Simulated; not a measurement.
Md II, configuration [Rn] 5f13 7s1. Calculated with a radial shooting solver on a logarithmic mesh with Libxc functionals: scalar-relativistic Kohn-Sham, r2SCAN, spin-polarised, spherical densities, finite nucleus; open shells are filled with parallel spins first (spin-orbit coupling, left out, can overturn this in heavy ions); meta-GGA in the generalised Kohn-Sham scheme; Fermi nuclear charge, rms radius 5.89 fm (estimated from 0.836 A^(1/3) + 0.57 fm); hard spherical wall at 6 bohr.

Normalised radial functions P(r) = r R(r), r in bohr:

```
   r/bohr * 6d up (the largest magnitude, 0.639, reaches the edge; | marks zero)
 0.001903                             *
 0.002979                             *
 0.004662                             *
 0.007297                             *
  0.01142                             *
  0.01788                             |*
  0.02798                             | *
  0.04379                             |  *
    0.068                             |    *
   0.1064                             |   *
   0.1666                         *   |
   0.2607                      *      |
   0.4081                             |   *
   0.6388                             |          *
   0.9998                        *    |
    1.565      *                      |
    2.449  *                          |
    3.833           *                 |
        6                             *
```

6d up (empty): eigenvalue -5.355 eV, 3 radial nodes at r = 0.137, 0.356, 0.892 bohr, <r> = 2.64 bohr, 90 % of the charge inside 3.97 bohr.

Cost: the run behind this took 0.67 s of wall time on one thread (processor not recorded).
